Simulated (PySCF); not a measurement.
Compound: CH₉FOSi₃.
Bonds: F1–C2, C2–Si3, Si3–O4, O4–Si5, Si5–Si6. Hydrogens: H7, H8 on C2; H9, H10 on Si3; H11, H12 on Si5; H13, H14, H15 on Si6.

Level of theory: PBE0-D3(BJ)/def2-SVP geometry optimisation, gas phase in PySCF 2.14.0.

Q: List the bond lengths, angles and torsions at this level.

A: 
| bond | length (Å) | order |
| --- | --- | --- |
| F1–C2 | 1.388 | single |
| C2–Si3 | 1.895 | single |
| Si3–O4 | 1.656 | single |
| O4–Si5 | 1.672 | single |
| Si5–Si6 | 2.349 | single |
| C2–H7, C2–H8 | 1.105 | single |
| Si3–H9, Si3–H10 | 1.492 | single |
| Si5–H11, Si5–H12 | 1.494 | single |
| Si6–H13, Si6–H14, Si6–H15 | 1.496 | single |

Bonds in one row agree within 0.01 Å and their mean is given. Orders are formal, as drawn. A selection of angles:
| angle | degrees |
| --- | --- |
| F1–C2–Si3 | 107.7 |
| F1–C2–H7 | 109.1 |
| Si3–C2–H7 | 112.9 |
| Si3–C2–H8 | 111.1 |
| H7–C2–H8 | 107.5 |
| C2–Si3–O4 | 107.5 |
| C2–Si3–H9 | 110.2 |
| O4–Si3–H9 | 109.6 |
| H9–Si3–H10 | 110.4 |
| Si3–O4–Si5 | 138.1 |
| O4–Si5–Si6 | 110.9 |
| O4–Si5–H11 | 109.9 |
| O4–Si5–H12 | 107.3 |
| Si6–Si5–H11 | 110.6 |
| Si6–Si5–H12 | 109.9 |
| H11–Si5–H12 | 108.1 |
| Si5–Si6–H13 | 110.9 |
| Si5–Si6–H14 | 109.3 |
| H13–Si6–H14 | 109.3 |

Torsions: F1–C2–Si3–O4 -54° (synclinal); C2–Si3–O4–Si5 52° (synclinal); Si3–O4–Si5–Si6 41° (synclinal). The mirror-image conformer, all signs reversed, is as good.

Si6 (SiH3 silicon) is tetrahedral (angles from 108.5° to 110.9°). O4 (siloxane oxygen) is bent (angle 138.1°). Si3 (oxygen-bound silicon) is tetrahedral (angles from 107.5° to 110.4°). Si5 (oxygen-bound silicon) is tetrahedral (angles from 107.3° to 110.9°). Of the pairs four or more bonds apart, F1···Si5 is among the closest relative to their van der Waals radii: 3.36 Å, 94 % of the sum of Bondi's values.

Point group: C1 (no symmetry element, even within 0.4 Å). Not checked by PBE0-D3(BJ)/def2-SVP frequencies. The numbers are those of one conformer.

Run time: the PBE0-D3(BJ)/def2-SVP geometry optimisation behind this (15 atoms in its input) needed 2.2 min of wall time on one thread of Arm Neoverse V1, with a peak memory of 0.64 GiB. The host was shared with other jobs.
